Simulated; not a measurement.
Reactions of `BCN=C[SeH]`.

Program: an electronic-structure code. Geometries: PBE0-D4/def2-TZVP. ΔE: electronic, gas phase. CBS: MP2 limit from def2 TZ/QZ plus the TZ coupled-cluster correction, frozen cores. This one scheme is used for every species. Double bonds are as drawn, so ΔE can hold a change between cis and trans. DFT in def2-TZVPP. def2 core potentials past Kr. For Ge, In, Se, Te outer-core shells are correlated without core-valence functions, which leaves a few kJ/mol of doubt a bond. Scalar relativity is left out up to krypton. One conformer a species, not always the lowest.

```
                                                            reaction  CCSD(T)/CBS(def2) (kcal/mol)
      `BC/N=C/[SeH]` + `[F][InH][F]` → `[F][In]([F])[SeH]` + `BCN=C`                         -31.1
                   `BC/N=C/[SeH]` + `C=C=N` → `BCN=C=C` + `N=C[SeH]`                           1.3
                 `BC/N=C/[SeH]` + `CNCN` → `BN(C)CN` + `C/N=C/[SeH]`                             ?
               `BC/N=C/[SeH]` + `O[SiH3]` → `BCO[SiH3]` + `N=C[SeH]`                           9.7
                     `BC/N=C/[SeH]` + `OBF` → `BOBF` + `C/N=C/[SeH]`                         -27.1
               `BC/N=C/[SeH]` + `N[SiH3]` → `N[SiH2][SeH]` + `BCN=C`                             ?
     `BC/N=C/[SeH]` + `B[CH2][GeH3]` → `B[CH2][GeH2][SeH]` + `BCN=C`                         -21.1
          `BC/N=C/[SeH]` + `N[SiH2]F` → `B[SiH](N)F` + `C/N=C/[SeH]`                           7.2
       `BC/N=C/[SeH]` + `[SiH3][TeH]` → `[SeH][SiH2][TeH]` + `BCN=C`                             ?
`BC/N=C/[SeH]` + `FC1C[SiH2]1` → `B[Si@@H]1C[C@H]1F` + `C/N=C/[SeH]`                          -0.1
```

Task: Fill in the missing values. (Best estimate.)

Result: Computed: `BC/N=C/[SeH]` + `CNCN` → `BN(C)CN` + `C/N=C/[SeH]`: -37.4 kcal/mol; `BC/N=C/[SeH]` + `N[SiH3]` → `N[SiH2][SeH]` + `BCN=C`: -24.4 kcal/mol; `BC/N=C/[SeH]` + `[SiH3][TeH]` → `[SeH][SiH2][TeH]` + `BCN=C`: -22.2 kcal/mol.

Largest T1 diagnostic: 0.017, for `[F][InH][F]`.

Wall-clock times of runs on species here (4 to 14 atoms): PBE0-D4/def2-TZVPP single point (24 runs), 0.6 to 4 s each on 2 to 4 threads; PBE0-D4/def2-TZVP relaxation (24 runs), 4 s to 1.7 min each on 2 to 4 threads; CCSD(T)/def2-TZVPP single point (24 runs), 3.6 s to 8.4 min each on 2 to 4 threads, plus one NVIDIA H100 GPU for one of the runs; PBE0-D4/def2-TZVP vibrational analysis (20 runs), 15 s to 3.4 min each on 2 to 4 threads. They ran on various AMD EPYC, Arm Neoverse and Intel Xeon processors (where recorded). Some hosts and some GPUs were shared, so the times are rough. The program was a development build.
